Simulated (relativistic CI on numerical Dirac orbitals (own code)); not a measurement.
**Ts98+: q coefficients and field-shift factors**

Computed by Dirac-Coulomb-Breit CI, KLI orbitals optimised for each configuration, derivatives by finite differences, unscaled Slater integrals, QED left out (own radial code, finite nucleus).

Configurations in the expansion (outside the closed core [Ne]): 3s2 3p6 3d, 3s2 3p5 3d2, 3s 3p6 3d2, 3s2 3p6 4s, 3s2 3p6 4p, 3p6 3d3, 3p5 3d4. Double excitations out of closed p, d and f shells are left out; levels of such configurations are missing from the list, as are those of other unlisted configurations, and high levels can miss mixing partners.

With x = (α/α₀)² − 1 an excitation energy changes as ω = ω₀ + qx; K = 2q/ω₀ is the relative enhancement. Terms are leading LS components, so labels can repeat. The field-shift factor is F = δν/δ⟨r²⟩ for the transition from the lowest level.

Lowest level 3s2 3p6 3d 2D_3/2.

```
               Level  ω₀ (cm⁻¹)   q (cm⁻¹)  F (GHz/fm²)
 3s2 3p5 3d2 4D°_3/2    3845147     550200         1620
 3s2 3p5 3d2 4D°_1/2    3930403     571400         1640
 3s2 3p5 3d2 2G°_7/2    3939650     500900         1620
 3s2 3p5 3d2 4F°_5/2    3939730     529700         1630
 3s2 3p5 3d2 2P°_3/2    4343068     597900         1670
   3s2 3p6 3d 2D_5/2    5145272  5.435e+06         2100
 3s2 3p5 3d2 4D°_5/2    8889726  5.959e+06         3710
 3s2 3p5 3d2 4G°_9/2    8917137  5.908e+06         3710
 3s2 3p5 3d2 4F°_7/2    8989453  5.935e+06         3720
3s2 3p5 3d2 2H°_11/2    9052980  5.867e+06         3710
 3s2 3p5 3d2 4D°_3/2    9066850  5.963e+06         3720
 3s2 3p5 3d2 4P°_5/2    9078115  5.945e+06         3730
 3s2 3p5 3d2 2G°_7/2    9098452  5.917e+06         3720
 3s2 3p5 3d2 2S°_1/2    9225450  5.973e+06         3740
 3s2 3p5 3d2 2G°_7/2    9271535  5.939e+06         3740
 3s2 3p5 3d2 4D°_5/2    9307653  5.974e+06         3750
 3s2 3p5 3d2 2G°_9/2    9324908  5.917e+06         3740
 3s2 3p5 3d2 4S°_3/2    9376672  5.998e+06         3760
 3s2 3p5 3d2 2D°_3/2    9636115  6.011e+06         3700
 3s2 3p5 3d2 2F°_5/2    9696314  5.975e+06         3780
 3s2 3p5 3d2 2P°_1/2    9774600  5.996e+06         3750
3s2 3p5 3d2 4G°_11/2   14035481  1.132e+07         5810
 3s2 3p5 3d2 2D°_5/2   14184369  1.137e+07         5820
```

At this charge energies of transitions that change n are usually good to better than 1 %, and those within a shell (Δn = 0) to a few per cent.

(1) Which transition from the lowest level has the largest |K|?

Results:

(1) 3s2 3p6 3d 2D_5/2 at 5145272 cm⁻¹, K = 2.11.
